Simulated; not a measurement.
Isolated molecules relaxed with PBE0-D4/def2-TZVP; ΔE leaves out vibrations. CCSD(T)/CBS adds triple-zeta CCSD(T) − MP2 to the extrapolated MP2 energy (def2 sets, frozen cores). This one scheme is used for every species. Functionals use def2-TZVPP. B3LYP here is the variant with VWN-RPA as its local correlation; programs differ in this. Scalar relativity is left out up to krypton.

Consider the formal exchange of groups at a Zn–S bond: `C[S][ZnH]` + `C#CC` → `[CH3][ZnH]` + `C#CSC`.

```
             level  ΔE (eV)
          B3LYP-D4     1.09
           ωB97M-V     1.11
          PBE-QIDH     1.13
RPA@PBE/def2-TZVPP     1.01
```

Task: What does CCSD(T)/CBS give? (An estimate is asked.)

Result: Computed: +1.14 eV. The listed levels differ from it by -0.05, -0.03, -0.01, -0.13 eV.

Largest T1 diagnostic among the species: 0.014.

From BLYP to BHLYP (50 % exact exchange), in def2-TZVPP and without D4, ΔE moves by +0.18 eV. Leaving LDA and LC-ωPBE aside and taking each functional with its dispersion term where it has one, the values, not all of them listed here, spread over 0.21 eV, from revPBE-D4 to BHLYP-D4. In def2-TZVPP, CCSD(T) changes the Hartree–Fock value by −0.30 eV (the triples alone add −0.05 eV) and MP2 changes it by −0.36 eV.

CCSD(T)/CBS has its own doubt, a few kJ/mol, so smaller differences from it don't rank the levels.

Wall times of runs on species here (6 to 8 atoms): revPBE-D4/def2-TZVPP single point (4 runs), 0.6 to 1.9 s each; BHLYP-D4/def2-TZVPP single point (4 runs), 0.8 to 2.7 s each; wB97M-V/def2-TZVPP single point (4 runs), 2.6 to 10 s each; PBE0-D4/def2-TZVP vibrational analysis (4 runs), 20 to 93 s each. They ran on 2 to 4 threads of Arm Neoverse V1 or Arm Neoverse V2. The hosts were shared, so the times are rough. The program was a development build.
